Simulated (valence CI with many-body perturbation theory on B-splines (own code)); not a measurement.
## Questions on Db XXIV

Calculated by relativistic CI+MBPT: four valence electrons over a frozen Dirac-Fock core [Xe] 4f14 5d10, radial functions for each j: 7 s, 7 p, 7 d, 7 f, 4 g, 2 h, with the one-electron correlation potential Σ1 (screened to all orders), the two-electron term Σ2, the three-electron term Σ3, Breit, model QED; selected single and double excitations, second order for the rest, scaled by the run's own slope (own B-spline code, finite nucleus).

No measured levels were compared; by estimate terms of the open shell hold to a few per cent of their energy, and close levels can change places; configurations with another count of f electrons can be misplaced by thousands of cm⁻¹. The start configuration was taken from a lighter ion of the sequence.

Levels are named by their leading jj configuration (3d3/2^4 stands for four electrons in 3d with j = 3/2), which in mixed levels can hold well under half, so a name can repeat and another be missing.

Rates and lifetimes use the calculated energies. Strong lines usually hold to 10 to 20 %, long lifetimes can be off by a factor of two.

Problem. What is the ground level?

Solution. (5f5/2^2 6s^2) J=4, composition 81 % 5f2.6s2 3H + 16 % 5f2.6s2 1G, g = 0.838.

Problem. Name the longest-lived excited levels whose lifetime is computed, and their main decay.

Solution. (5f5/2^2 6s^2) J=2 at 12559 cm⁻¹ lives 708 s, mostly by E2 to (5f5/2^2 6s^2) J=4; (5f5/2^2 6s^2) J=0 at 47773 cm⁻¹ lives 1.08 s, mostly by E2 to (5f5/2^2 6s^2) J=2; (5f5/2^2 5f7/2 6s) J=8 at 131050 cm⁻¹ lives 20.6 ms, mostly by M1 to (5f5/2^2 5f7/2 6s) J=7.

Problem. Among levels below 343810 cm⁻¹, which E1 lines absorb most strongly from the ground level?

Solution. to (5f5/2^2 6s 6p1/2) J=5 at 33.11 nm, f = 0.0875; to (5f5/2^2 6s 6p1/2) J=4 at 31.89 nm, f = 0.0712; to (5f5/2^2 6s 6p1/2) J=3 at 32.23 nm, f = 0.0577.

Problem. What is the ionisation energy?

Solution. 545.25 eV.

Problem. Where does the other parity begin?

Solution. At (5f5/2^3 6s) J=4, 62827 cm⁻¹.

Problem. How well does LS coupling describe the low levels?

Solution. Among the lowest 20 levels the leading LS term, summed over configurations, holds 64 % on average. For single configurations the figures are 63 % in LS and 90 % in jj coupling. Terms mix most in the J = 2 level at 91758 cm⁻¹, where the leading one holds 32 %.

Time and hardware: the calculation behind this took 5.2 min of wall time on one thread of Intel Xeon at 2.3 GHz. The host was shared with other jobs, which can slow a run.
